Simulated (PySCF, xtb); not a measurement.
CH3BiBr2, SMILES [Bi]([Br])([CH3])[Br].

xtb 6.7.1 with GFN2-xTB at its own geometry gives an orbital gap of 5.14 eV and a dipole moment of 8.42 D.

Geometry: PBE-D3(BJ)/def2-SVP. The structure was generated by enumeration; whether it is a known compound was not checked. The def2 effective core potentials stand for the cores of Bi; spin–orbit coupling is left out.

Q: What does PySCF with PBE/def2-TZVP give? (Estimate from the structure and the level; the computed values follow.)

A: gap 3.36 eV (levels -6.46 and -3.09 eV), dipole 3.70 D.
